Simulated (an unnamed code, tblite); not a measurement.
Forces on MnN hexadecafluorophthalocyanine (MnC32N9F16) at its PBE-D4/def2-SVP geometry. The state is a singlet with charge 0.

The xTB rows come from tblite. Single mean-field runs in def2-SVP are fitted with def2-universal-jkfit.

GFN2-xTB (tblite), largest force 3.03 eV/Å:

```xyz
58
positions Å, forces eV/Å
F    -1.114    3.374   -6.991    0.002   -0.033    0.129
C    -1.082    3.188   -5.672   -0.012    0.001    0.546
C    -1.556    4.218   -4.826    0.209   -0.481    0.150
F    -2.019    5.340   -5.377    0.037   -0.110    0.066
C    -1.542    4.071   -3.427    0.130   -0.217   -0.341
F    -1.999    5.062   -2.668    0.105   -0.258   -0.071
C    -1.037    2.876   -2.899   -0.057    0.070   -0.123
C    -0.563    1.844   -3.747   -0.060    0.074   -0.118
C    -0.582    1.985   -5.140   -0.141    0.373    0.144
F    -0.149    1.041   -5.970   -0.074    0.129    0.246
C    -0.123    0.766   -2.872    0.073   -0.064    0.154
N     0.372   -0.369   -3.338   -0.171    0.061    0.841
C     0.731   -1.362   -2.541   -0.006    0.134    0.123
N     0.691   -1.401   -1.161    0.320   -0.555   -0.470
C     1.151   -2.638   -0.753   -0.014    0.158    0.089
N     1.269   -3.094    0.483   -0.397    0.752   -0.127
C     0.912   -2.378    1.537    0.008    0.133   -0.123
N     0.407   -1.093    1.558    0.204   -0.429    0.638
C     0.166   -0.748    2.874    0.023    0.104   -0.147
N    -0.325    0.388    3.340    0.006   -0.132   -0.850
C    -0.689    1.380    2.544    0.103   -0.095   -0.117
N    -0.609    1.434    1.166   -0.210    0.601    0.478
C    -1.110    2.655    0.755    0.110   -0.118   -0.084
N    -1.225    3.112   -0.481    0.233   -0.820    0.117
C    -0.871    2.395   -1.534    0.089   -0.094    0.130
N    -0.324    1.126   -1.554   -0.094    0.475   -0.631
C    -1.538    3.423    1.916   -0.078    0.094    0.089
C    -2.109    4.695    2.052    0.054   -0.133    0.399
F    -2.378    5.483    1.015    0.081   -0.234    0.147
C    -2.403    5.148    3.351    0.223   -0.498    0.006
F    -2.940    6.354    3.533    0.047   -0.121   -0.031
C    -2.137    4.342    4.482    0.098   -0.121   -0.523
F    -2.432    4.815    5.693    0.027   -0.060   -0.116
C    -1.570    3.062    4.343   -0.099    0.329   -0.249
F    -1.338    2.334    5.432   -0.019    0.069   -0.278
C    -1.271    2.615    3.049   -0.079    0.098    0.084
C     0.526   -1.860    3.744   -0.001   -0.099    0.115
C     0.474   -2.030    5.133    0.178   -0.358   -0.142
F     0.035   -1.088    5.963    0.062   -0.133   -0.246
C     0.914   -3.257    5.662    0.044    0.012   -0.544
F     0.892   -3.465    6.979   -0.009    0.030   -0.129
C     1.386   -4.288    4.817   -0.176    0.495   -0.148
F     1.794   -5.433    5.364   -0.045    0.106   -0.066
C     1.430   -4.117    3.421   -0.094    0.233    0.342
F     1.879   -5.112    2.661   -0.115    0.253    0.071
C     0.999   -2.892    2.897   -0.004   -0.093    0.119
C     1.499   -3.439   -1.918    0.017   -0.118   -0.092
C     1.996   -4.741   -2.058   -0.016    0.149   -0.397
F     2.255   -5.533   -1.022   -0.091    0.229   -0.147
C     2.232   -5.219   -3.361   -0.190    0.512   -0.004
F     2.713   -6.447   -3.546   -0.054    0.118    0.031
C     1.967   -4.412   -4.492   -0.067    0.135    0.525
F     2.207   -4.907   -5.706   -0.034    0.057    0.115
C     1.460   -3.107   -4.349    0.136   -0.313    0.250
F     1.222   -2.382   -5.438    0.008   -0.074    0.277
C     1.234   -2.631   -3.051    0.019   -0.123   -0.088
Mn    0.421    0.173    0.024   -2.795   -1.149   -0.163
N     1.802    0.740    0.105    2.554    1.049    0.148
```

LDA (SPW92)/def2-SVP (unnamed code), largest force 1.03 eV/Å:

```
F 0.018 -0.127 0.925
C -0.013 0.065 -0.387
C -0.134 0.327 -0.172
F 0.322 -0.789 0.381
C -0.129 0.276 0.219
F 0.313 -0.673 -0.527
C 0.036 -0.075 -0.068
C -0.035 0.081 0.061
C 0.123 -0.270 -0.230
F -0.298 0.652 0.562
C 0.017 -0.062 0.025
N -0.065 0.070 0.624
C -0.031 0.061 0.005
N 0.165 -0.036 -0.064
C -0.016 0.020 0.063
N -0.232 0.579 -0.090
C -0.004 0.004 -0.069
N 0.148 -0.016 0.104
C -0.026 0.059 -0.024
N 0.065 -0.073 -0.623
C 0.023 -0.066 -0.006
N 0.085 0.140 0.080
C 0.008 -0.023 -0.065
N 0.232 -0.580 0.089
C -0.004 -0.008 0.070
N 0.103 0.120 -0.089
C 0.021 -0.058 0.088
C -0.074 0.219 -0.297
F 0.182 -0.533 0.716
C -0.158 0.354 0.064
F 0.373 -0.847 -0.123
C -0.091 0.148 0.352
F 0.202 -0.329 -0.851
C 0.068 -0.209 0.304
F -0.161 0.505 -0.741
C -0.020 0.065 -0.084
C 0.038 -0.080 -0.061
C -0.124 0.270 0.230
F 0.303 -0.650 -0.561
C -0.003 -0.072 0.386
F 0.015 0.140 -0.923
C 0.118 -0.333 0.171
F -0.290 0.803 -0.379
C 0.126 -0.277 -0.220
F -0.305 0.677 0.528
C -0.034 0.078 0.067
C -0.019 0.060 -0.088
C 0.072 -0.219 0.297
F -0.173 0.536 -0.715
C 0.141 -0.360 -0.065
F -0.340 0.861 0.125
C 0.073 -0.155 -0.353
F -0.169 0.342 0.852
C -0.068 0.210 -0.305
F 0.167 -0.504 0.740
C 0.022 -0.065 0.083
Mn 0.388 0.159 0.023
N -0.953 -0.392 -0.057
```

PBE-D4/def2-SVP (unnamed code), largest force 0.02 eV/Å:

```
F -0.003 -0.001 0.000
C -0.001 0.002 -0.001
C 0.000 0.000 -0.003
F -0.003 -0.001 0.000
C -0.002 -0.002 -0.002
F 0.002 0.001 0.001
C 0.003 0.006 0.001
C 0.006 0.000 -0.003
C -0.003 0.001 0.000
F 0.001 0.000 0.000
C -0.008 0.005 -0.003
N 0.003 0.002 0.012
C -0.001 -0.009 -0.002
N -0.001 0.009 0.007
C -0.002 -0.004 -0.008
N -0.001 0.012 -0.002
C -0.005 -0.003 0.007
N 0.000 0.007 -0.008
C 0.000 -0.007 0.004
N 0.005 -0.002 -0.011
C -0.006 0.005 0.001
N 0.006 -0.006 -0.005
C -0.005 0.002 0.007
N 0.007 -0.010 0.001
C -0.002 0.000 -0.007
N 0.005 -0.005 0.009
C 0.003 0.005 -0.002
C -0.002 -0.001 0.002
F 0.002 0.000 -0.001
C -0.001 0.001 0.002
F -0.003 -0.001 0.000
C -0.002 0.002 0.000
F -0.003 -0.001 0.000
C -0.002 0.001 -0.001
F 0.001 -0.001 0.000
C 0.005 0.001 0.004
C 0.004 0.004 0.004
C 0.000 -0.002 0.000
F 0.000 0.001 0.000
C 0.000 -0.003 0.001
F -0.002 -0.001 0.000
C 0.000 0.000 0.002
F -0.003 -0.002 0.000
C -0.002 0.000 0.001
F 0.001 0.000 -0.001
C 0.005 -0.001 -0.001
C 0.005 0.000 0.003
C -0.001 0.000 -0.001
F 0.001 0.001 0.001
C 0.000 0.000 -0.002
F -0.003 -0.001 0.000
C 0.000 -0.002 0.000
F -0.002 -0.001 -0.001
C 0.000 -0.001 -0.001
F 0.001 0.001 -0.001
C 0.004 0.002 -0.004
Mn 0.023 0.009 0.001
N -0.023 -0.009 -0.002
```

Cost: 3 timed runs behind this (inputs of 58 atoms), on AMD EPYC 7R13, plus one NVIDIA H100 GPU for 2 of the runs. Among them: PBE-D4/def2-SVP single point in the unnamed code, 18 s on one NVIDIA H100 GPU, with 4 threads. The hosts and some GPUs were shared with other jobs. The unnamed code was a development build.
